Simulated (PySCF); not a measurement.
PySCF input for B(H)3(CO) cation (CH3BO), SMILES B.[C-]#[O+] (of its parts, which are bonded in the computed structure), charge +1, multiplicity 2, PBE/pcH-1. Geometry: ωB97X-D3(BJ)/def2-TZVP. The geometry has at least one imaginary mode, so it is a saddle point at that level. The spin state was assumed, not searched. The isomer is the one that the SMILES or the coordinates give; other isomers of the formula were not compared.

```python
import numpy as np
from pyscf import gto, scf, dft
from pyscf.prop.hfc import uks as hfc
from pyscf.prop.gtensor import uks as gtensor

mol = gto.M(
    atom='''
    B    -1.32673653   -0.11019868   -0.00000000
    H    -1.76691533   -0.26132232   -1.11941838
    H    -2.10710951    0.90014254   -0.00000000
    H    -1.76691533   -0.26132232    1.11941838
    O     1.35262031    0.02253504   -0.00000000
    C     0.24227673   -0.00113080    0.00000000
    ''',
    basis='pcH-1',
    charge=1,
    spin=1,
    max_memory=1600,
    verbose=3,
)
mf = dft.UKS(mol, xc='pbe')
mf.grids.level = 3
mf.conv_tol = 1e-10
mf.max_cycle = 100
mf.kernel()
fine, coarse = mf.grids, dft.Grids(mol).set(level=1).build(with_non0tab=True)
for _ in range(3):  # follow internal instabilities
    mf.grids = coarse
    mo, _, stable, _ = mf.stability(return_status=True, nroots=4)
    mf.grids = fine
    if stable:
        break
    mf.kernel(mf.make_rdm1(mo, mf.mo_occ))
A = hfc.HFC(mf).make_fcdip(mf.make_rdm1())  # Fermi contact and dipolar terms, MHz
print('atom   A(iso)/MHz   principal dipolar parts/MHz')
for i, a in enumerate(A):
    w = np.linalg.eigvalsh((a + a.T) / 2)
    print(f'{mol.atom_symbol(i):2s}{i + 1:3d} {w.mean():12.2f}', (w - w.mean()).round(2))
gt = gtensor.GTensor(mf)
gt.dia_soc2e, gt.para_soc2e, gt.so_eff_charge = None, None, True
gt.max_cycle_cphf = 60
g = gt.kernel()
```

Program output:

```

WARN: HOMO -0.291703470397859 >= LUMO -0.291703470397859

converged SCF energy = -139.402530209429  <S^2> = 0.75309837  2S+1 = 2.003096
<class 'pyscf.dft.uks.UKS'> wavefunction is stable in the internal stability analysis
atom   A(iso)/MHz   principal dipolar parts/MHz
B   1        74.40 [-32.59 -31.07  63.66]
H   2       170.53 [-19.45 -11.51  30.96]
H   3       611.29 [-16.46 -13.45  29.91]
H   4       170.53 [-19.45 -11.51  30.96]
O   5        -2.13 [-21.7  10.6  11.1]
C   6        -1.01 [-4.65 -4.24  8.89]
SOC(1e)/OZ [1.04548148e-03 3.46471039e-05 1.70981253e-04]
free electron g 2.00231930436182
g-tensor total [2.00330352 2.0022792  2.00239077]
g-shift (ppt) [ 0.98421471 -0.0401073   0.0714629 ]
```

The run converged.

Cost: about 40 core-seconds (a rough figure).
